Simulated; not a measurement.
`B[C](=C)[AlH2]` + `O[SiH2][AlH2]` → `[AlH2][O][SiH2][AlH2]` + `BC=C` at 700 K and 1 bar (ligand exchange at the Al–C bond).

Gas-phase electronic energies from the program, PBE0-D4/def2-TZVP geometries. CBS: MP2 limit from def2 TZ/QZ plus the TZ coupled-cluster correction, frozen cores. Each species was taken in one conformer, which may not be the lowest.

```csv
species,CCSD(T)/CBS energy (Eh),H − E (kJ/mol),S (J/(mol·K))
`B[C](=C)[AlH2]`,-346.46179,246.4,444.7
`O[SiH2][AlH2]`,-609.28590,182.5,423.8
`[AlH2][O][SiH2][AlH2]`,-851.94680,215.0,531.1
`BC=C`,-103.86193,214.7,339.5
```

H − E and S are ideal-gas, rigid-rotor, harmonic terms from PBE0-D4/def2-TZVP, for one conformer and one mirror image of each species. 1 Eh = 2625.50 kJ/mol, R = 8.31446 J/(mol·K).

Task: By hand: ΔE, ΔH, ΔS and ΔG.

Result: ΔE = (-851.94680) + (-103.86193) − (-346.46179) − (-609.28590) = -0.06104 Eh = -160.3 kJ/mol. Δ(H − E) = 215.0 + 214.7 − 246.4 − 182.5 = 0.8, so ΔH = -159.5 kJ/mol. ΔS = 531.1 + 339.5 − 444.7 − 423.8 = 2.1 J/(mol·K). ΔG = -159.5 − 700 × (2.1)/1000 = -161.0 kJ/mol.

Task: By hand: the equilibrium constant, and the temperature at which ΔG would vanish if ΔH and ΔS stayed fixed.

Result: log₁₀ K = −ΔG/(RT ln 10) = 12.0. ΔH and −TΔS have one sign here, so there is no such temperature. One of them is within its doubt of zero, so this could turn.

The number of gas molecules stays the same, so ΔS is small and ΔH decides. A doubt of 5 kJ/mol in ΔE shifts log₁₀ K by 0.4 here. Other conformers and mirror images would add mixing entropy, several J/(mol·K) or more a flexible species. Modes under 60 cm⁻¹, often nearly free rotors, make the harmonic entropy too high. These are equilibria of isolated gas molecules and say nothing of rates. Largest T1 diagnostic: 0.013 (customary marks: 0.02 for closed shells, 0.045 for open ones).

Wall-clock times of runs on species here (8 to 10 atoms): PBE0-D4/def2-TZVP relaxation (4 runs), 9 to 71 s each; PBE0-D4/def2-TZVP vibrational analysis (4 runs), 58 s to 2.8 min each. They ran on 2 threads of various Arm Neoverse processors (where recorded). Some hosts were shared, and the program was a development build.
